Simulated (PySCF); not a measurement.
Isomers of C6H11NO2, from PBE0-D3(BJ)/def2-SVP geometry optimisation, gas phase in PySCF 2.14.0. One conformer each, no zero-point energy, no frequencies.

Task: Which is lower in electronic energy at this level?
A. `[CH3:1][O:2][C@@H:3]1[CH:4]=[N:5][C@@H:6]([O:7][CH3:8])[CH2:9]1` with C1–O2–C3–C4 -173°, N5–C6–O7–C8 -66°, O2–C3–C4–N5 -138°, C4–N5–C6–O7 -100°, N5–C6–C9–C3 -25°, O2–C3–C9–C6 142°: A = 4381, B = 918.0, C = 829.1 MHz, dipole 1.70 D
B. `[CH2:1]=[CH:2][CH2:3][NH:4][C:5](=[O:6])[CH2:7][O:8][CH3:9]` with C1–C2–C3–N4 125°, C2–C3–N4–C5 117°, C3–N4–C5–O6 2°, N4–C5–C7–O8 2°, C5–C7–O8–C9 180°: A = 2726, B = 781.6, C = 635.8 MHz, dipole 3.47 D

Result: B. That is `N(C(=O)COC)CC=C`, 16.7 kcal/mol below the other.

```json
{"SMILES": "C=CCNC(=O)COC", "mapped SMILES": "[CH2:1]=[CH:2][CH2:3][NH:4][C:5](=[O:6])[CH2:7][O:8][CH3:9]", "E (Eh)": "-439.62383", "relative (kcal/mol)": "0.0", "relative (kJ/mol)": "0.0", "dipole (D)": "3.47"}
{"SMILES": "CO[C@@H]1C=N[C@@H](OC)C1", "mapped SMILES": "[CH3:1][O:2][C@@H:3]1[CH:4]=[N:5][C@@H:6]([O:7][CH3:8])[CH2:9]1", "E (Eh)": "-439.59719", "relative (kcal/mol)": "16.7", "relative (kJ/mol)": "69.9", "dipole (D)": "1.70"}
```

As drawn, the lower has a C=O bond, an N–H bond and a C(=O)–N unit, which the higher lacks; the higher has a C=N bond, which the lower lacks.

Cost: of two timed runs behind this (PBE0-D3(BJ)/def2-SVP geometry optimisation; inputs of 20 atoms), the shorter took 2.9 min of wall time and the longer 5.2 min, on one thread of AMD EPYC 7R43 (where recorded). Some hosts were shared with other jobs.
